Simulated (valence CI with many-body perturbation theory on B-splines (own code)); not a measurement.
Values are calculated unless marked as measured or tabulated.
## Bh⁷⁶⁺: magnetic and hyperfine properties of the levels

Method: configuration interaction combined with many-body perturbation theory (CI+MBPT): three valence electrons over a frozen Dirac-Fock core [Ar] 3d10, a basis of 11 s, 11 p, 10 d, 8 f, 5 g, 2 h functions for each j, with the one-electron correlation potential Σ1, the two-electron term Σ2, the three-electron term Σ3, Breit, model QED; selected CI, second order for the rest, scaled by the run's own slope (own B-spline code, finite nucleus).

No measured spectrum was set against this ion. As an estimate, large intervals hold to a few tenths of a per cent, small ones and those within an open d or f shell to about a per cent.

A/g_I is the dipole constant over the nuclear g factor μ/I (μ in nuclear magnetons, uniformly magnetised nucleus), B/Q the quadrupole constant per barn. Both hold the static response of the core; the bare values leave it out. Large factors of s and p1/2 electrons are usually good to 5 to 10 %; those of open d and f shells near neutrality can be off by tens of per cent, and small factors of p3/2, d and f electrons come from cancelling terms and can be off by a factor of two or in sign, in half-filled shells by more. B is blank for J = 1/2, where it vanishes, and for nearly pure S terms. Energies count from the lowest level.

Levels are named by their leading jj configuration (3d3/2^4 stands for four electrons in 3d with j = 3/2), which in mixed levels can hold well under half, so a name can repeat and another be missing. Letters in brackets count levels of one name in rising energy.

```tsv
Level	E (eV)	g	A/g_I (MHz)	A/g_I bare	B/Q (MHz/b)	B/Q bare
(4s^2 4p1/2) J=1/2	0.0	0.646	6170000	6030000		
(4s 4p1/2^2) J=1/2	196.0	2.030	1.52e+07	1.48e+07		
(4s^2 4p3/2) J=3/2	736.6	1.321	258000	248000	600000	587000
(4s 4p1/2 4p3/2) J=3/2 [a]	907.6	1.613	2830000	2760000	493000	482000
(4s 4p1/2 4p3/2) J=5/2	922.8	1.324	4410000	4300000	539000	528000
(4s 4p1/2 4p3/2) J=3/2 [b]	941.5	1.014	509000	495000	275000	269000
(4s 4p1/2 4p3/2) J=1/2	944.5	1.301	-6660000	-6500000		
(4s^2 4d3/2) J=3/2	1024.7	0.797	97000	98500	118000	117000
(4p1/2^2 4p3/2) J=3/2	1136.4	1.305	326000	313000	565000	552000
(4s^2 4d5/2) J=5/2	1159.6	1.190	73000	73200	109000	107000
(4s 4p1/2 4d3/2) J=3/2 [a]	1180.9	0.514	-1130000	-1100000	110000	109000
(4s 4p1/2 4d3/2) J=5/2	1195.7	1.008	4330000	4230000	82900	82600
(4s 4p1/2 4d3/2) J=1/2	1217.7	0.423	-6890000	-6720000		
(4s 4p1/2 4d3/2) J=3/2 [b]	1222.5	1.233	4060000	3960000	75200	74100
(4s 4p1/2 4d5/2) J=5/2 [a]	1332.4	1.352	1300000	1270000	104000	102000
(4s 4p1/2 4d5/2) J=7/2	1344.6	1.228	3060000	2990000	57500	56500
(4s 4p1/2 4d5/2) J=5/2 [b]	1354.3	1.032	42200	44700	106000	104000
(4s 4p1/2 4d5/2) J=3/2	1356.7	1.119	-4110000	-4000000	55500	54600
(4p1/2^2 4d3/2) J=3/2	1404.5	0.781	132000	130000	113000	112000
(4s^2 4f5/2) J=5/2	1447.9	0.846	21400	25000	36400	32800
(4s^2 4f7/2) J=7/2	1492.7	1.133	45200	46200	38700	32600
(4p1/2^2 4d5/2) J=5/2	1553.9	1.185	-6850	-1710	91000	89100
(4s 4p1/2 4f5/2) J=5/2 [a]	1618.5	0.703	-815000	-792000	33000	29500
(4s 4p1/2 4f5/2) J=7/2	1631.4	0.989	3030000	2960000	-5510	-8180
(4s 4p1/2 4f5/2) J=5/2 [b]	1637.4	1.092	2140000	2090000	48700	45900
(4s 4p1/2 4f5/2) J=3/2	1639.3	0.656	-4200000	-4100000	1070	-519
(4s 4p3/2^2) J=5/2	1654.0	1.406	3130000	3050000	74900	73100
(4s 4p1/2 4f7/2) J=7/2 [a]	1666.4	1.220	651000	638000	29800	23800
(4s 4p1/2 4f7/2) J=9/2	1679.4	1.176	2390000	2330000	-18100	-23000
(4s 4p3/2^2) J=1/2	1680.3	1.960	1.52e+07	1.48e+07		
(4s 4p1/2 4f7/2) J=7/2 [b]	1683.5	1.050	94700	95600	67000	60900
(4s 4p3/2^2) J=3/2	1685.8	1.182	-2740000	-2680000	-49900	-48900
(4s 4p1/2 4f7/2) J=5/2	1686.2	1.066	-2900000	-2830000	6560	2410
(4p1/2^2 4f5/2) J=5/2	1838.8	0.853	71700	71400	9980	6920
(4p1/2 4p3/2^2) J=3/2	1865.0	1.447	-856000	-840000	15300	14900
(4p1/2 4p3/2^2) J=5/2	1867.9	1.171	1500000	1460000	17900	17500
(4p1/2 4p3/2^2) J=1/2	1881.0	0.654	6240000	6090000		
(4p1/2^2 4f7/2) J=7/2	1887.6	1.132	12200	16400	8010	2400
(4s 4p3/2 4d3/2) J=3/2 [a]	1932.1	1.266	1490000	1460000	1860	978
(4s 4p3/2 4d3/2) J=1/2 [a]	1932.5	2.195	6960000	6790000
```

The run behind this needed 2.6 min on one thread of Arm Neoverse N1. The host was shared with other jobs.
